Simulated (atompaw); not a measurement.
**Hg: PAW (atompaw) pseudisation with LDA (PW92), scalar-relativistic reference atom.**

| Quantity | Value |
| --- | --- |
| Element | mercury |
| Generator | atompaw 4.2.0.5 |
| Type | PAW |
| Functional | LDA (PW92) |
| Relativity | scalar-relativistic |
| Frozen core | [Kr] 4d10 4f14 |
| Valence charge | 20 |
| Reference configuration | 5s2 5p6 5d10 6s1.5 6p0 (charge +0.5) |
| Partial waves | 5s (bound): rc 1.25 bohr; 6s (bound): rc 1.75 bohr; 5p (bound): rc 1.70 bohr; 6p (bound, empty): rc 1.75 bohr; 5d (bound): rc 1.75 bohr; 5d channel at -0.2 Ry: rc 1.75 bohr |
| Local potential | troulliermartins scheme with l = 3 at 0 Ry, radius 1.15 bohr |
| Core correction | smooth core density matched at 1.10 bohr |
| Augmentation charge | besselshape compensation charge, radius 1.75 bohr; PAW radius 1.75 bohr; waves and projectors: custom rrkj vanderbiltortho |

Question: Does the generator finish with these settings?

Answer: No. atompaw 4.2.0.5 stopped with "atompaw: The overlap operator has at least one negative eigenvalue!": the overlap operator built from these waves and projectors is not positive definite.

Run time: the atompaw run behind this lasted 23 s of wall time on one thread (processor not recorded).
